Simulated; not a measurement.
Consider the ligand exchange at the Sn–Cl bond: `C[S][Sn][Cl]` + NH₃ → `C[S][Sn][NH2]` + HCl.

Calculated with an electronic-structure code (gas phase, PBE0-D4/def2-TZVP geometries, no zero-point term in ΔE). CCSD(T)/CBS adds triple-zeta CCSD(T) − MP2 to the extrapolated MP2 energy (def2 sets, frozen cores). This one scheme is used for every species. Functionals use def2-TZVPP. B3LYP here is the variant with VWN-RPA as its local correlation; programs differ in this. HSE06 is defined as in plane-wave codes. Elements past krypton have def2 core potentials. For Sn outer-core shells are correlated without core-valence functions, which leaves a few kJ/mol of doubt a bond. One conformer a species, not always the lowest.

`C[S][Sn][Cl]`:

```xyz
7

C    -0.521   -0.367    0.749
S     0.073    1.341    0.647
Sn    1.289    1.666   -1.410
Cl    1.093   -0.526   -2.330
H    -0.235   -0.938   -0.134
H    -0.092   -0.828    1.639
H    -1.607   -0.348    0.839
```

NH₃:

```xyz
4

N     0.092   -0.266    0.017
H     0.672    0.294   -0.596
H    -0.853   -0.218   -0.343
H     0.089    0.190    0.921
```

`C[S][Sn][NH2]`:

```xyz
9

C    -0.140   -0.455   -1.343
S    -1.168   -1.493   -0.272
Sn   -0.868   -0.645    1.992
N     0.419    0.836    1.527
H    -0.261   -0.821   -2.363
H    -0.461    0.587   -1.310
H     0.914   -0.528   -1.072
H     0.769    1.070    0.611
H     0.796    1.450    2.231
```

HCl:

Z-matrix (Å, degrees):
```
Cl
H 1 1.279
```

```csv
level,ΔE (kJ/mol),difference from CCSD(T)/CBS
r2SCAN-D4,106.1,5.0
PBE0-D4,107.8,6.7
HSE06-D4,108.4,7.3
BHLYP-D4,110.3,9.2
revPBE,109.7,8.6
PBE0,108.5,7.4
B3LYP,109.1,8.0
r2SCAN0,107.9,6.8
CAM-B3LYP,102.1,1.0
SCS-MP2/def2-TZVPP,96.9,-4.2
CCSD(T)/CBS,101.1,0
```

Largest T1 diagnostic among the species: 0.016.

Leaving LDA and LC-ωPBE aside and taking each functional with its dispersion term where it has one, the values, not all of them listed here, spread over 10.9 kJ/mol, from ωB97X-V to B97M-V. LDA lies −8.9 kJ/mol from PBE without D4. In def2-TZVPP, CCSD(T) changes the Hartree–Fock value by −17.3 kJ/mol (the triples alone add −0.9 kJ/mol) and MP2 changes it by −14.7 kJ/mol.

CCSD(T)/CBS has its own doubt, a few kJ/mol and more with outer-core shells, so smaller differences from it don't rank the levels.

Wall times of runs on species here (2 to 9 atoms): PBE0-D4/def2-TZVPP single point (4 runs), 0.2 to 7.5 s each; LC-wPBE/def2-TZVPP single point (3 runs), 0.75 to 6.5 s each; r2SCAN-D4/def2-TZVPP single point (4 runs), 0.6 to 8.1 s each; wB97X-V/def2-TZVPP single point (4 runs), 0.6 to 16 s each; B97M-V/def2-TZVPP single point (4 runs), 0.7 to 15 s each; PBE0-D4/def2-TZVP relaxation (4 runs), 0.65 to 57 s each. They ran on 2 to 4 threads of AMD EPYC 7R13 or Arm Neoverse V2 (where recorded). Some hosts were shared, and the program was a development build.
